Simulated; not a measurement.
The numbers below are computed, except where a source is named.
Species: Bh3+. Configuration: [Rn] 5f14 6d4 (the NIST ground configuration).

Code: a radial shooting solver on a logarithmic mesh with Libxc functionals. Model: Dirac Kohn-Sham, exchange-only PBE, spin-unpolarised, spherical densities, finite nucleus; open shells fill j = l - 1/2 first; Fermi nuclear charge, rms radius 5.97 fm (estimated from 0.836 A^(1/3) + 0.57 fm).

Energy parts (eV):
total: -1137000.92
kinetic: 1547231.86
electron-nucleus: -3076093.89
Hartree: 409086.00
exchange: -17224.89

Orbitals (lengths in bohr, moments of r in powers of bohr; <r^-3> diverges for s and p1/2; r(90%) holds 90 % of the orbital's charge):
[
 {"orbital": "1s1/2", "occ.": "2", "eigenvalue (eV)": "-169275.0", "<r^-3>": "-", "r(90%)": "0.0202"},
 {"orbital": "2s1/2", "occ.": "2", "eigenvalue (eV)": "-33660.05", "<r^-3>": "-", "r(90%)": "0.0706"},
 {"orbital": "2p1/2", "occ.": "2", "eigenvalue (eV)": "-32720.09", "<r^-3>": "-", "r(90%)": "0.0600"},
 {"orbital": "2p3/2", "occ.": "4", "eigenvalue (eV)": "-24329.43", "<r^-3>": "62090", "r(90%)": "0.0767"},
 {"orbital": "3s1/2", "occ.": "2", "eigenvalue (eV)": "-8912.965", "<r^-3>": "-", "r(90%)": "0.172"},
 {"orbital": "3p1/2", "occ.": "2", "eigenvalue (eV)": "-8460.941", "<r^-3>": "-", "r(90%)": "0.164"},
 {"orbital": "3p3/2", "occ.": "4", "eigenvalue (eV)": "-6453.769", "<r^-3>": "16500", "r(90%)": "0.195"},
 {"orbital": "3d3/2", "occ.": "4", "eigenvalue (eV)": "-5744.824", "<r^-3>": "2980", "r(90%)": "0.173"},
 {"orbital": "3d5/2", "occ.": "6", "eigenvalue (eV)": "-5382.492", "<r^-3>": "2063", "r(90%)": "0.181"},
 {"orbital": "4s1/2", "occ.": "2", "eigenvalue (eV)": "-2490.753", "<r^-3>": "-", "r(90%)": "0.357"},
 {"orbital": "4p1/2", "occ.": "2", "eigenvalue (eV)": "-2273.528", "<r^-3>": "-", "r(90%)": "0.355"},
 {"orbital": "4p3/2", "occ.": "4", "eigenvalue (eV)": "-1712.473", "<r^-3>": "4726", "r(90%)": "0.412"},
 {"orbital": "4d3/2", "occ.": "4", "eigenvalue (eV)": "-1372.654", "<r^-3>": "827.3", "r(90%)": "0.411"},
 {"orbital": "4d5/2", "occ.": "6", "eigenvalue (eV)": "-1277.785", "<r^-3>": "553.5", "r(90%)": "0.426"},
 {"orbital": "4f5/2", "occ.": "6", "eigenvalue (eV)": "-830.5440", "<r^-3>": "148.0", "r(90%)": "0.412"},
 {"orbital": "4f7/2", "occ.": "8", "eigenvalue (eV)": "-803.1965", "<r^-3>": "135.2", "r(90%)": "0.419"},
 {"orbital": "5s1/2", "occ.": "2", "eigenvalue (eV)": "-629.8492", "<r^-3>": "-", "r(90%)": "0.700"},
 {"orbital": "5p1/2", "occ.": "2", "eigenvalue (eV)": "-535.6550", "<r^-3>": "-", "r(90%)": "0.721"},
 {"orbital": "5p3/2", "occ.": "4", "eigenvalue (eV)": "-381.3655", "<r^-3>": "1291", "r(90%)": "0.839"},
 {"orbital": "5d3/2", "occ.": "4", "eigenvalue (eV)": "-243.9155", "<r^-3>": "199.7", "r(90%)": "0.917"},
 {"orbital": "5d5/2", "occ.": "6", "eigenvalue (eV)": "-221.5666", "<r^-3>": "130.6", "r(90%)": "0.956"},
 {"orbital": "6s1/2", "occ.": "2", "eigenvalue (eV)": "-123.0054", "<r^-3>": "-", "r(90%)": "1.49"},
 {"orbital": "6p1/2", "occ.": "2", "eigenvalue (eV)": "-91.9043", "<r^-3>": "-", "r(90%)": "1.64"},
 {"orbital": "5f5/2", "occ.": "6", "eigenvalue (eV)": "-64.1767", "<r^-3>": "23.07", "r(90%)": "1.26"},
 {"orbital": "6p3/2", "occ.": "4", "eigenvalue (eV)": "-64.1214", "<r^-3>": "215.4", "r(90%)": "2.00"},
 {"orbital": "5f7/2", "occ.": "8", "eigenvalue (eV)": "-60.0897", "<r^-3>": "20.56", "r(90%)": "1.30"},
 {"orbital": "6d3/2", "occ.": "4", "eigenvalue (eV)": "-30.4258", "<r^-3>": "18.96", "r(90%)": "2.81"},
 {"orbital": "6d5/2", "occ.": "0", "eigenvalue (eV)": "-28.3788", "<r^-3>": "11.73", "r(90%)": "2.97"}
]

The highest occupied level is 6d3/2 at -30.426 eV. For comparison, the ionisation energy in NIST's Atomic Spectra Database is 37.3 eV (semi-empirical). In exact Kohn-Sham theory the highest level is minus the ionisation energy, but local and semilocal functionals leave it too shallow, through self-interaction and a potential that decays too fast; potentials with the right tail come closer. The density falls to 0.001 e/bohr^3 at r = 3.65 bohr.

Beside tabulated values, note that spin-unpolarised runs miss the spin-polarisation part of the exchange energy of open shells.

The run behind this took 0.19 s of wall time on one thread (processor not recorded).
